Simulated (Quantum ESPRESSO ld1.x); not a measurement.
Input (ld1.x (Quantum ESPRESSO 7.5)):

```
 &input
    atom='U',
    iswitch=1,
    rel=1,
    lsd=1,
    dft='PZ',
    config='[Rn] 5f2 7s0 6d0',
    verbosity='high',
    prefix='ld1',
    max_out_wfc=37,
    file_charge='ld1.rho',
 /
```

It prints (banner and zero overlaps left out):

```
     Program LD1 v.7.5 starts

     --------------------------- All-electron run ----------------------------

     scalar relativistic calculation

     atomic number is 92.00
     dft =PZ   lsd =1 sic =0 latt =0  beta=0.20 tr2=1.0E-14
     Exchange-correlation= PZ
                           (   1   1   0   0   0   0   0)
     mesh =2141 r(mesh) =  99.30654 a.u. xmin = -8.00 dx = 0.00800
     1 Ry =  13.60569312 eV, c = 137.03599908

     n l     nl                  e(Ry)          e(Ha)          e(eV)
     1 0     1S 1( 1.00)   -8530.499234254   -4265.249617127-116063.3547672
     2 0     2S 1( 1.00)   -1597.405905775    -798.702952887 -21733.8145468
     2 1     2P 1( 3.00)   -1327.196642173    -663.598321086 -18057.4302273
     3 0     3S 1( 1.00)    -405.452560275    -202.726280137  -5516.4631110
     3 1     3P 1( 3.00)    -330.495536052    -165.247768026  -4496.6208420
     4 0     4S 1( 1.00)    -105.397531016     -52.698765508  -1434.0064629
     4 1     4P 1( 3.00)     -80.920256008     -40.460128004  -1100.9761707
     3 2     3D 1( 5.00)    -265.601564450    -132.800782225  -3613.6933789
     5 0     5S 1( 1.00)     -25.687900037     -12.843950019   -349.5016849
     5 1     5P 1( 3.00)     -18.097944884      -9.048972442   -246.2350842
     4 2     4D 1( 5.00)     -56.353231786     -28.176615893   -766.7247782
     6 0     6S 1( 1.00)      -6.250348710      -3.125174355    -85.0403265
     5 2     5D 1( 5.00)     -10.132533612      -5.066266806   -137.8601429
     4 3     4F 1( 7.00)     -30.298034917     -15.149017459   -412.2257653
     6 1     6P 1( 3.00)      -4.319433410      -2.159716705    -58.7688854
     5 3     5F 1( 2.00)      -2.978723697      -1.489361848    -40.5276005
     7 0     7S 1( 0.00)      -2.251857747      -1.125928874    -30.6380855
     6 2     6D 1( 0.00)      -2.433358170      -1.216679085    -33.1075245
     1 0     1S 2( 1.00)   -8530.499319823   -4265.249659912-116063.3559314
     2 0     2S 2( 1.00)   -1597.405229082    -798.702614541 -21733.8053399
     2 1     2P 2( 3.00)   -1327.196047858    -663.598023929 -18057.4221412
     3 0     3S 2( 1.00)    -405.438601208    -202.719300604  -5516.2731883
     3 1     3P 2( 3.00)    -330.481160933    -165.240580466  -4496.4252586
     4 0     4S 2( 1.00)    -105.386976631     -52.693488316  -1433.8628632
     4 1     4P 2( 3.00)     -80.910552620     -40.455276310  -1100.8441494
     3 2     3D 2( 5.00)    -265.590036975    -132.795018487  -3613.5365396
     5 0     5S 2( 1.00)     -25.639184412     -12.819592206   -348.8388750
     5 1     5P 2( 3.00)     -18.035399099      -9.017699549   -245.3841055
     4 2     4D 2( 5.00)     -56.342663977     -28.171331988   -766.5809958
     6 0     6S 2( 1.00)      -6.172343917      -3.086171959    -83.9790172
     5 2     5D 2( 5.00)     -10.055900151      -5.027950076   -136.8174915
     4 3     4F 2( 7.00)     -30.283101312     -15.141550656   -412.0225833
     6 1     6P 2( 3.00)      -4.258156390      -2.129078195    -57.9351691
     5 3     5F 2( 0.00)      -2.899476407      -1.449738204    -39.4493862
     7 0     7S 2( 0.00)      -2.231954258      -1.115977129    -30.3672847
     6 2     6D 2( 0.00)      -2.398549842      -1.199274921    -32.6339331

     final scf error:  3.3E-15 reached in  23 iterations

     Etot =  -55925.084972 Ry,  -27962.542486 Ha, -760899.544006 eV
     Total magnetization:    2.00 Bohr mag.

     Ekin =   65843.840586 Ry,   32921.920293 Ha,  895851.089055 eV
     Encl = -141422.841437 Ry,  -70711.420718 Ha,-1924155.781168 eV
     Eh   =   20567.494691 Ry,   10283.747346 Ha,  279835.021081 eV
     Exc  =    -913.578813 Ry,    -456.789407 Ha,  -12429.872974 eV
```

Run on one thread of a shared host, so times are rough (Intel(R) Xeon(R) Processor @ 2.60GHz): 0.88 s of CPU time, 0.96 s wall, 23 iterations on 2141 mesh points.
